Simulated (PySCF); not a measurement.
Compound: Cu(PH3)(OMe), CH₆CuOP (singlet state).
SMILES: `C[O][Cu]<-[PH3]`

The closed-shell ground state was solved at several levels (PySCF, density fitting, gas phase, non-relativistic). Geometry: PBE0-D3(BJ)/def2-SVP; no solvent, vibrations or thermal averaging.

| level | basis functions | total energy (Eh) | HOMO (eV) | LUMO (eV) | gap (eV) | dipole (D) |
| --- | --- | --- | --- | --- | --- | --- |
| B3LYP/pcSseg-1 (pcSseg-2 on Cu) | 161 | -2098.9149 | -5.29 | -0.67 | 4.62 | 6.27 |
| CAM-B3LYP/def2-SVPD | 149 | -2098.4646 | -7.12 | 0.15 | 7.27 | 6.73 |
| PBE/pcSseg-1 (pcSseg-2 on Cu) | 161 | -2098.3065 | -4.23 | -1.27 | 2.96 | 5.65 |

(1) Estimate the row for PBE0/pcSseg-1 (pcSseg-2 on Cu), a basis of 161 functions; the other rows only guide the guess.

(2) Over all these levels, which gives the widest orbital gap and which the narrowest?

(3) In the pcSseg-1 (pcSseg-2 on Cu) basis, how does the gap go with the fixed share of exact exchange?

(4) How far do the dipole and the HOMO energy spread over the levels?

Answers

(1) Total energy -2098.3220 Eh, HOMO -5.50 eV, LUMO -0.46 eV, gap 5.04 eV, dipole 6.44 D.

(2) CAM-B3LYP/def2-SVPD (range-separated hybrid) has the widest, 7.27 eV, and PBE/pcSseg-1 (pcSseg-2 on Cu) (GGA) the narrowest, 2.96 eV. Functional and basis both differ between the two, so the spread mixes both effects.

(3) PBE (0 %) 2.96 eV; B3LYP (20 %) 4.62 eV; PBE0 (25 %) 5.04 eV. Each rise in the share widens the gap here.

(4) The dipole runs from 5.65 to 6.73 D (mean 6.28 D) and the HOMO from -7.12 to -4.23 eV.

Wall times with 10 atoms in the input: B3LYP/pcSseg-1 Cu:pcSseg-2 NMR shielding, 19 s; PBE/pcSseg-1 Cu:pcSseg-2 NMR shielding, 25 s; PBE0/pcSseg-1 Cu:pcSseg-2 NMR shielding, 27 s; TDDFT CAM-B3LYP/def2-SVPD, 35 s. They ran on one thread of Arm Neoverse V1. Each time covers all that its run computed. The hosts were shared with other jobs, which can slow a run.
